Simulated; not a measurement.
The structure below was handed to an optimiser as a first guess. C2H6Cl2Si (intended: SMILES [SiH3][C@@H](Cl)CCl), every atom displaced at random, sigma 0.30 A.

```xyz
11

Si     2.0067     0.1685     0.1965
C     -0.4627     0.4067     0.3253
Cl    -0.6119     1.9887    -0.3686
C     -1.2521    -0.7883    -0.2568
Cl    -3.4323     0.3822    -0.0157
H      1.8800    -1.6323     0.7627
H      1.9552    -0.4200    -1.7361
H      2.3743     0.5763     0.9712
H     -0.7719     0.9518     1.4256
H     -0.9186    -1.5464     0.2548
H     -0.7667    -0.0872    -1.5589
```
Charge 0, spin multiplicity 1.

The numbers are results of PBE0/def2-TZVP, restricted, not measurements.

After 13 energy evaluations the energy has fallen by 389.2 kcal/mol and the intended bonds are there. Against the start: Newly counted as bonds: Si1–C2 (2.48 → 1.90 Å), Si1–H6 (1.89 → 1.49 Å), Si1–H7 (2.02 → 1.48 Å), C4–Cl5 (2.49 → 1.78 Å), C4–H11 (1.56 → 1.09 Å). The end point (C1): minimum.

Final geometry:
Bonds (Å): Si1–C2 1.899, Si1–H6 1.489, Si1–H7 1.483, Si1–H8 1.481, C2–Cl3 1.791, C2–C4 1.505, C2–H9 1.092, C4–Cl5 1.784, C4–H10 1.092, C4–H11 1.090; angles (°): C2–Si1–H6 108.9, C2–Si1–H7 108.9, C2–Si1–H8 108.8, H6–Si1–H7 109.6, H6–Si1–H8 109.9, H7–Si1–H8 110.8, Si1–C2–Cl3 106.6, Si1–C2–C4 112.8, Si1–C2–H9 109.6, Cl3–C2–C4 111.5, Cl3–C2–H9 106.1, C4–C2–H9 109.9, C2–C4–Cl5 113.2, C2–C4–H10 109.6, C2–C4–H11 111.4, Cl5–C4–H10 106.4, Cl5–C4–H11 106.9, H10–C4–H11 109.2.

Bonds are judged by distance (1.2 times the sum of covalent radii, 1.32 for bridging hydrogen, 1.5 where pieces are held stiffly; atoms across a flat four-ring of two O, N, S or halogen bridges, and doubly bridged s-block atoms, are not joined).

The first relaxation and Hessian took around 14 core-minutes (rough).
